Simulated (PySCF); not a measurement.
PySCF 2.14 output of an unrestricted revPBE calculation on a single atom or ion in aug-cc-pVTZ-X2C (10s9p7d4f, 100 functions), with scalar relativity by spin-free X2C-1e:

```
SCF conv_tol = 1e-09
number electrons alpha = 44  beta = 43
    Y. Zhang and W. Yang.,  Phys. Rev. Lett. 80, 890 (1998)
    J. P. Perdew, K. Burke, and M. Ernzerhof.,  Phys. Rev. Lett. 77, 3865 (1996)
    J. P. Perdew, K. Burke, and M. Ernzerhof.,  Phys. Rev. Lett. 78, 1396 (1997)
cycle= 1 E= -24263.5517088228  delta_E= -0.00459  |g|= 0.0152  |ddm|= 1.64
cycle= 2 E= -24263.5518734149  delta_E= -0.000165  |g|= 0.00829  |ddm|= 0.306
cycle= 3 E= -24263.5519275368  delta_E= -5.41e-05  |g|= 0.000123  |ddm|= 0.111
cycle= 4 E= -24263.5519275757  delta_E= -3.9e-08  |g|= 2.17e-05  |ddm|= 0.00476
cycle= 5 E= -24263.5519275765  delta_E= -7.42e-10  |g|= 1.11e-06  |ddm|= 0.000412
converged SCF energy = -24263.5519275765  <S^2> = 0.75021364  2S+1 = 2.0002136
```

The run itself started from symmetry-adapted Hartree-Fock orbitals and held the occupation by maximum overlap, on a logarithmic radial grid, so the iterations belong to that start.

Task: Which element, charge and spin multiplicity is this?

Result: Fr (francium, neutral), multiplicity 2; the state was [Rn] 7s1, 2S determinant.

Spin-orbit coupling, which splits the p, d and f shells strongly at this Z, is absent.
